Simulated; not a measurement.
Start from `N=[C](N)[GeH3]` and change one atom or group to get `N=C(N)O`.

PBE0-D4/def2-TZVP geometries, multiplicity 1. Each molecule was computed in one conformer, which needn't be the lowest.

Scalar relativity is left out up to krypton.

```csv
property,`N=[C](N)[GeH3]`
HOMO–LUMO gap (B3LYP/def2-TZVPP) / eV,6.91
LUMO energy (ωB97M-V/def2-TZVPP) / eV,2.08
LUMO energy (B3LYP/def2-TZVPP) / eV,-0.02
HOMO–LUMO gap (ωB97M-V/def2-TZVPP) / eV,11.52
size of the dipole moment (B3LYP/def2-TZVPP) / D,3.20
size of the dipole moment (ωB97M-V/def2-TZVPP) / D,3.20
```

Problem. Give the same properties after the change, and the shifts. (Best estimate.)

Solution. Computed: 
| property | `N=C(N)O` | shift |
| --- | --- | --- |
| HOMO–LUMO gap (B3LYP/def2-TZVPP) / eV | 7.02 | 0.11 |
| LUMO energy (ωB97M-V/def2-TZVPP) / eV | 2.04 | -0.04 |
| LUMO energy (B3LYP/def2-TZVPP) / eV | 0.21 | 0.23 |
| HOMO–LUMO gap (ωB97M-V/def2-TZVPP) / eV | 11.39 | -0.13 |
| size of the dipole moment (B3LYP/def2-TZVPP) / D | 1.87 | -1.33 |
| size of the dipole moment (ωB97M-V/def2-TZVPP) / D | 1.90 | -1.30 |

With PBE0 the HOMO rises by 0.13 eV and the LUMO rises by 0.38 eV, so the gap widens by about 0.25 eV. PBE moves the HOMO by 0.16 eV and ωB97M-V by 0.09 eV. Dipoles are sizes alone; their direction can turn.

B3LYP here is the variant with VWN-RPA as its local correlation; programs differ in this.

Positive LUMOs are unbound, so they and the gaps depend on the basis.

Wall times of runs on species here (8 to 10 atoms): PBE0-D4/def2-TZVPP single point (2 runs), 2 to 2.6 s each on 2 to 4 threads; B97M-V/def2-TZVPP single point, 6.5 s on 2 threads; PBE0-D4/def2-TZVP relaxation (2 runs), 18 to 34 s each on 2 to 4 threads; PBE0-D4/def2-TZVP vibrational analysis, 64 s on 2 threads. They ran on Arm Neoverse V1 or Arm Neoverse V2. The hosts were shared with other jobs. The program was a development build.
